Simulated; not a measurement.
The astatine anion At- inside a hard spherical wall (all orbitals vanish at R), configuration held at [Rn] and not refilled when levels cross. All-electron calculation, scalar-relativistic Kohn-Sham, LDA (Slater exchange, VWN5 correlation), spin-polarised, spherical densities, finite nucleus; Fermi nuclear charge, rms radius 5.5391 fm. Program: a radial shooting solver on a logarithmic mesh with Libxc functionals. Eigenvalues in eV for spin up, with the zero of energy where the potential of the charges vanishes at infinity; a dash marks a level that is unbound or too diffuse for the functional's potential to be trusted. A positive occupied level is held by the wall or, in an anion where self-interaction has pushed it up, behind a barrier. The pressure on the wall is -dE/dV.

[
 {"R (bohr)": "15", "E (hartree)": "-22848.1598", "kinetic (hartree)": "26076.259", "e(5p)": "-109.47", "e(5d)": "-32.311", "e(6s)": "-12.426", "e(6p)": "-0.182", "e(7s, empty)": "2.835", "e(6d, empty)": "4.039", "pressure (GPa)": "0.000227"},
 {"R (bohr)": "12", "E (hartree)": "-22848.1595", "kinetic (hartree)": "26076.261", "e(5p)": "-109.44", "e(5d)": "-32.277", "e(6s)": "-12.394", "e(6p)": "-0.153", "e(7s, empty)": "3.366", "e(6d, empty)": "5.100", "pressure (GPa)": "0.00416"},
 {"R (bohr)": "10", "E (hartree)": "-22848.1581", "kinetic (hartree)": "26076.271", "e(5p)": "-109.32", "e(5d)": "-32.166", "e(6s)": "-12.291", "e(6p)": "-0.062", "e(7s, empty)": "4.065", "e(6d, empty)": "6.170", "pressure (GPa)": "0.0353"},
 {"R (bohr)": "5", "E (hartree)": "-22847.8995", "kinetic (hartree)": "26077.554", "e(5p)": "-104.23", "e(5d)": "-27.184", "e(6s)": "-8.105", "e(6p)": "4.276", "e(7s, empty)": "18.048", "e(6d, empty)": "16.730", "pressure (GPa)": "29.1"},
 {"R (bohr)": "2.5", "E (hartree)": "-22838.1767", "kinetic (hartree)": "26115.222", "e(5p)": "-65.353", "e(5d)": "9.292", "e(6s)": "33.826", "e(6p)": "58.826", "e(7s, empty)": "160.56", "e(6d, empty)": "99.457", "pressure (GPa)": "7150"},
 {"R (bohr)": "2", "E (hartree)": "-22819.7874", "kinetic (hartree)": "26180.424", "e(5p)": "-30.690", "e(5d)": "44.667", "e(6s)": "92.601", "e(6p)": "132.61", "e(7s, empty)": "321.20", "e(6d, empty)": "193.64", "pressure (GPa)": "37900"}
]

Timing: 6 timed runs behind this took 0.35 to 0.41 s of wall time each (median 0.38 s), on one thread (processor not recorded).
